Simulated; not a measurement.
`CC(C)CS` + `OB[SiH3]` → `COB[SiH3]` + `CCCS`  (substitution at a C–C bond)

Calculated with an electronic-structure code (gas phase, PBE0-D4/def2-TZVP geometries, no zero-point term in ΔE). CCSD(T)/CBS adds triple-zeta CCSD(T) − MP2 to the extrapolated MP2 energy (def2 sets, frozen cores). DFT in def2-TZVPP. B3LYP here is the variant with VWN-RPA as its local correlation; programs differ in this. One conformer a species, not always the lowest.

`CC(C)CS`:

Cartesian coordinates in Å:
```
C 1.003 0.987 0.065
C -0.341 0.282 0.139
C -1.126 0.469 -1.152
C -0.193 -1.207 0.428
S 0.507 -1.638 2.043
H 1.546 0.917 1.010
H 0.874 2.047 -0.164
H 1.627 0.550 -0.722
H -0.915 0.720 0.964
H -1.281 1.529 -1.366
H -2.107 -0.010 -1.099
H -0.588 0.036 -2.002
H -1.177 -1.684 0.432
H 0.392 -1.696 -0.356
H 1.779 -1.303 1.781
```

`OB[SiH3]`:

Cartesian coordinates in Å:
```
O 1.427 -1.127 -0.236
B 0.370 -0.636 0.446
Si -0.712 0.881 -0.351
H 1.880 -1.844 0.218
H 0.089 -1.113 1.518
H -0.705 2.045 0.582
H -2.134 0.456 -0.502
H -0.214 1.338 -1.677
```

`COB[SiH3]`:

Z-matrix (Å, degrees):
```
C
O 1 1.416
H 1 1.091 2 108.7
H 1 1.091 2 108.7 3 -118.3
H 1 1.093 2 111.1 3 120.9
B 2 1.341 1 122.5 3 -121.0
Si 6 2.025 2 119.1 1 -179.9
H 6 1.208 2 118.8 1 0.0
H 7 1.492 6 110.0 2 -122.4
H 7 1.492 6 109.9 2 120.3
H 7 1.489 6 113.5 2 -1.0
```

`CCCS`:

Cartesian coordinates in Å:
```
C -1.143 0.349 0.631
C 0.306 0.688 0.336
C 1.084 -0.446 -0.310
S 0.544 -0.904 -1.980
H -1.221 -0.540 1.264
H -1.700 0.158 -0.289
H -1.641 1.170 1.150
H 0.817 0.951 1.270
H 0.358 1.569 -0.310
H 2.130 -0.160 -0.443
H 1.076 -1.339 0.319
H -0.610 -1.495 -1.637
```

| level | ΔE (kcal/mol) | difference from CCSD(T)/CBS |
| --- | --- | --- |
| PBE0-D4 | 12.0 | -0.9 |
| ωB97X-V | 11.6 | -1.3 |
| ωB97M-V | 12.3 | -0.6 |
| B2PLYP | 11.0 | -1.9 |
| PBE | 10.6 | -2.3 |
| r2SCAN | 11.6 | -1.3 |
| B3LYP | 9.3 | -3.6 |
| HF/def2-TZVPP | 9.3 | -3.6 |
| MP2/def2-TZVPP | 14.2 | 1.3 |
| CCSD/def2-TZVPP | 12.4 | -0.5 |
| CCSD(T)/def2-TZVPP | 12.6 | -0.3 |
| HF/def2-QZVPP | 9.2 | -3.7 |
| MP2/def2-QZVPP | 14.4 | 1.5 |
| SCS-MP2/def2-QZVPP | 12.8 | -0.1 |
| HF/CBS(def2) | 9.2 | -3.7 |
| MP2/CBS(def2) | 14.5 | 1.6 |
| CCSD(T)/CBS | 12.9 | 0 |

Largest T1 diagnostic among the species: 0.014.

The D4 term adds +1.1 kcal/mol with B3LYP and +0.6 kcal/mol with PBE0; it sums over pairs of atoms, weighted by their polarisabilities, and B3LYP, whose exchange is more repulsive, gets the larger term. In def2-TZVPP, CCSD(T) changes the Hartree–Fock value by +3.3 kcal/mol (the triples alone add +0.3 kcal/mol) and MP2 changes it by +4.9 kcal/mol.

CCSD(T)/CBS has its own doubt, a few kJ/mol and more with outer-core shells, so smaller differences from it don't rank the levels.

Wall times of runs on species here (8 to 15 atoms): PBE0-D4/def2-TZVPP single point (4 runs), 1.9 to 17 s each on 2 to 4 threads, plus one NVIDIA H100 GPU for one of the runs; wB97X-V/def2-TZVPP single point (4 runs), 4.6 to 7 s each on 2 to 4 threads, plus one NVIDIA H100 GPU for one of the runs; wB97M-V/def2-TZVPP single point (4 runs), 6.5 to 11 s each on 2 to 4 threads, plus one NVIDIA H100 GPU for one of the runs; MP2/def2-QZVPP single point (4 runs), 11 to 25 s each on 2 to 4 threads, plus one NVIDIA H100 GPU for one of the runs; CCSD(T)/def2-TZVPP single point (4 runs), 17 s to 3.2 min each on 2 to 4 threads, plus one NVIDIA H100 GPU for one of the runs; PBE0-D4/def2-TZVP vibrational analysis (2 runs), 57 s to 2 min each on 2 threads. They ran on various AMD EPYC, Arm Neoverse and Intel Xeon processors. The hosts and some GPUs were shared, and the program was a development build.
